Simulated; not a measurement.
A run for the program: U-PBE/cc-pVTZ on CH7BO (SMILES B.CO), a point of a bond scan (R = 1.631 Å).

Input:
```yaml
crystal:
  periodic: [false, false, false]
  atoms:
    - {symbol: B, position_ang: [-1.28611988, -0.28226330, -0.59952061]}
    - {symbol: H, position_ang: [-1.85667959, -0.91642310, 0.79059572]}
    - {symbol: H, position_ang: [-1.57222308, 0.87008854, -0.78464485]}
    - {symbol: H, position_ang: [-1.36847053, -1.00157758, -1.55995354]}
    - {symbol: C, position_ang: [0.79499323, 0.50931262, 0.81305449]}
    - {symbol: O, position_ang: [0.36802072, -0.21634537, -0.36034185]}
    - {symbol: H, position_ang: [0.34598128, 0.07549343, 1.70621179]}
    - {symbol: H, position_ang: [0.43840375, 1.52556409, 0.67830031]}
    - {symbol: H, position_ang: [1.88229508, 0.49119923, 0.86493252]}
    - {symbol: H, position_ang: [0.69924440, -1.12255278, -0.33303041]}
basis:
  gaussian:
    orbitals: cc-pVTZ
hamiltonian:
  xc: {name: PBE}
magnetization: {spin_polarized: true, initial_magnetization: 0}
```

Program output:

```
WARN dft: RAYON_NUM_THREADS=1 ignored (pool sized by the plan → 1); use --threads N
Functional definition: PBE
integrals: 0.07 GiB planned
963 factors; their error is unknown
mean field: 0.84 GiB planned
mean field evaluation 1: about -3862.4929 eV, gradient 3.7e1 eV
mean field evaluation 2: about -3855.1221 eV, gradient 5.5e1 eV
mean field evaluation 4: about -3868.9072 eV, gradient 3.9e0 eV
mean field evaluation 8: about -3868.9654 eV, gradient 6.0e-2 eV
mean field evaluation 16: about -3868.9399 eV, gradient 2.5e-5 eV
mean field -3868.93992104 eV, -142.1809196364 hartree, gradient 2.5e-5 eV, S^2 0.000000; 0 other end points of the search recorded, 0 dependent functions left out
reference -3868.93995824 eV, -142.1809210035 hartree; 13, 13 occupied and 175, 175 virtual orbitals, 963 factors
Total energy: -3868.93995824 eV, -142.1809210035 hartree
```

The run converged.

Cost: about 3 core-seconds (a rough figure).
